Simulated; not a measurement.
Reactions of C2H8AlNSi (`C[N]1[AlH][CH]1[SiH3]`).

Calculated with an electronic-structure code (gas phase, PBE0-D4/def2-TZVP geometries, no zero-point term in ΔE). CCSD(T)/CBS is the MP2 limit (def2-TZVPP, def2-QZVPP) plus CCSD(T) − MP2 in def2-TZVPP, frozen cores. This one scheme is used for every species. DFT in def2-TZVPP. B3LYP here is the variant with VWN-RPA as its local correlation; programs differ in this. Elements past krypton have def2 core potentials. For As, In, Sn outer-core shells are correlated without core-valence functions, which leaves a few kJ/mol of doubt a bond. Scalar relativity is left out up to krypton. One conformer a species, not always the lowest.

```
                                                                                     reaction  MP2/CBS(def2) (kJ/mol)  B3LYP-D4 (kJ/mol)  r2SCAN-D4 (kJ/mol)  B2PLYP (kJ/mol)  CCSD(T)/CBS(def2) (kJ/mol)
                         `C[N]1[AlH][CH]1[SiH3]` + `CNCS` → `CNCS[SiH3]` + `C[N]1[CH2][AlH]1`                     -64                -64                 -69              -64                         -61
                         `C[N]1[AlH][CH]1[SiH3]` + `C#CO` → `C#CO[SiH3]` + `C[N]1[CH2][AlH]1`                     -86                -86                 -82              -92                         -84
`C[N]1[AlH][CH]1[SiH3]` + `[NH2][In]([F])[F]` → `C[NH][In]([F])[F]` + `[SiH3][CH]1[NH][AlH]1`                      27                 28                  29               26                          25
       `C[N]1[AlH][CH]1[SiH3]` + `O[Si]1(Cl)CO1` → `[SiH3]O[Si]1(Cl)CO1` + `C[N]1[CH2][AlH]1`                     -97               -100                 -94             -102                         -97
      `C[N]1[AlH][CH]1[SiH3]` + `[OH][SnH2][OH]` → `[OH][SnH2][O][SiH3]` + `C[N]1[CH2][AlH]1`                     -98                -99                 -95             -103                         -98
     `C[N]1[AlH][CH]1[SiH3]` + `O=C(O)C(F)(F)F` → `COC(=O)C(F)(F)F` + `[SiH3][CH]1[NH][AlH]1`                      21                 18                  18               16                          17
               `C[N]1[AlH][CH]1[SiH3]` + `C1C[AsH]1` → `[SiH3]C1C[AsH]1` + `C[N]1[CH2][AlH]1`                      -5                 -1                   0               -2                          -3
                 `C[N]1[AlH][CH]1[SiH3]` + `C[SiH2]N` → `C[SiH2]N[SiH3]` + `C[N]1[CH2][AlH]1`                     -51                -52                 -49              -54                         -51
```

Largest T1 diagnostic: 0.016, for `[NH2][In]([F])[F]`.

Wall times of runs on species here (5 to 14 atoms): PBE0-D4/def2-TZVPP single point (19 runs), 0.45 to 5 s each on 2 to 4 threads, plus one NVIDIA H100 GPU for one of the runs; r2SCAN-D4/def2-TZVPP single point (19 runs), 1 to 8 s each on 2 to 4 threads, plus one NVIDIA H100 GPU for one of the runs; CCSD(T)/def2-QZVPP single point, 33 s on 4 threads; PBE0-D4/def2-TZVP vibrational analysis (16 runs), 10 s to 4.5 min each on 2 to 4 threads, plus one NVIDIA H100 GPU for one of the runs. They ran on various AMD EPYC, Arm Neoverse and Intel Xeon processors (where recorded). Some hosts and some GPUs were shared with other jobs. The program was a development build.
